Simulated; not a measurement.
A set of 12 reactions (ligand exchange), with CCSD(T)/CBS values in kJ/mol:

```
                                                                        reaction      ΔE
`F[SiH]([SiH3])[SiH2]Cl` + `F[SiH](F)S` → `F[SiH](F)S[SiH2]Cl` + `F[SiH2][SiH3]`   -69.4
                    `F[C@H]1C[C@@H]1[GeH3]` + `OPO` → `O[P](O)[GeH3]` + `FC1CC1`   -12.2
             `[CH3][Al]([Cl])[GaH2]` + `CCN` → `CC[NH][GaH2]` + `[CH3][AlH][Cl]`   -36.2
                           `O=C=[N][AlH][Cl]` + NH₃ → `[NH2][AlH][Cl]` + `N=C=O`    48.1
         `CN([SiH2]O)[SiH2]F` + `O[SiH](O)S` → `O[SiH2]S[SiH](O)O` + `CN[SiH2]F`    -9.6
                                             `C#CBBC` + `NCS` → `CBSCN` + `BC#C`  -123.7
                         `BOC(F)B[SiH3]` + `O[SiH3]` → `[SiH3]BO[SiH3]` + `BOCF`  -152.0
                      `FB[Si](Cl)(Cl)Cl` + `N=CO` → `O/C=N/BF` + `Cl[SiH](Cl)Cl`  -115.1
                                                    `COBO` + H–F → `OBF` + CH₃OH    -8.2
               `CN([SiH2]O)[SiH2]F` + `N[SiH3]` → `F[SiH2]N[SiH3]` + `CN[SiH2]O`    -1.3
                   `[AlH2][O]C[SiH3]` + `NC(O)O` → `NC(O)O[SiH3]` + `C[O][AlH2]`   -99.5
                                 `C#CN[SiH3]` + `C=CCS` → `C=CCS[SiH3]` + `C#CN`   -11.3
```

Computed with an electronic-structure code on PBE0-D4/def2-TZVP structures; ΔE is electronic, products minus reactants. CCSD(T)/CBS is the MP2 limit (def2-TZVPP, def2-QZVPP) plus CCSD(T) − MP2 in def2-TZVPP, frozen cores. This one scheme is used for every species. DFT in def2-TZVPP. B3LYP here is the variant with VWN-RPA as its local correlation; programs differ in this. For Ga, Ge outer-core shells are correlated without core-valence functions, which leaves a few kJ/mol of doubt a bond. Scalar relativity is left out up to krypton. One conformer a species, not always the lowest.

Problem. Give the mean, mean absolute and largest difference (level minus CCSD(T)/CBS, kJ/mol) for: PBE-D4, r2SCAN-D4, B3LYP-D4, ωB97X-V, ωB97M-V, PBE, PBE0, MP2/def2-TZVPP, SCS-MP2/def2-TZVPP, CCSD/def2-TZVPP, HF/def2-QZVPP, MP2/def2-QZVPP, HF/CBS(def2), CCSD/CBS(def2). (An estimate is asked.)

Solution. Computed: 
```
             level  mean  mean absolute  largest
            PBE-D4  -0.3            8.0    -18.0
         r2SCAN-D4  -3.0            4.2    -12.6
          B3LYP-D4  -1.8            3.4    -12.2
           ωB97X-V  -0.3            2.1     -5.8
           ωB97M-V  -1.6            2.3     -6.0
               PBE  -0.4            8.4    -17.9
              PBE0  -0.3            6.6     16.1
    MP2/def2-TZVPP  -2.7            4.7    -10.2
SCS-MP2/def2-TZVPP  -1.7            5.1     -7.8
   CCSD/def2-TZVPP   0.9            3.0      6.1
     HF/def2-QZVPP  -1.5           11.1    -19.8
    MP2/def2-QZVPP  -2.9            4.5     -9.6
      HF/CBS(def2)  -1.5           11.2    -19.9
    CCSD/CBS(def2)   0.6            1.9      4.8
```

The largest T1 diagnostic in the set is 0.018, for `N=C=O` (customary mark 0.02).

CCSD(T)/CBS is a level of theory with its own doubt, and the functionals carry their triple-zeta basis error, so these figures describe this set and don't rank the functionals.

Wall-clock times of runs on species here (2 to 14 atoms): PBE-D4/def2-TZVPP single point (47 runs), 0.2 to 12 s each on 2 to 4 threads, plus one NVIDIA H100 GPU for 2 of the runs; B3LYP-D4/def2-TZVPP single point (47 runs), 0.25 to 13 s each on 2 to 4 threads, plus one NVIDIA H100 GPU for 2 of the runs; B97M-V/def2-TZVPP single point (41 runs), 0.45 to 19 s each on 2 to 4 threads, plus one NVIDIA H100 GPU for one of the runs; MP2/def2-QZVPP single point (36 runs), 4.3 s to 19 min each on 2 to 4 threads, plus one NVIDIA H100 GPU for 2 of the runs; CCSD(T)/def2-QZVPP single point (11 runs), 0.75 s to 9.2 min each on 2 to 4 threads, plus one NVIDIA H100 GPU for 3 of the runs; PBE0-D4/def2-TZVP vibrational analysis (40 runs), 1.2 s to 7.4 min each on 2 to 4 threads, plus one NVIDIA H100 GPU for 3 of the runs. They ran on various AMD EPYC, Arm Neoverse and Intel Xeon processors (where recorded). Some hosts and some GPUs were shared, so the times are rough. The program was a development build.
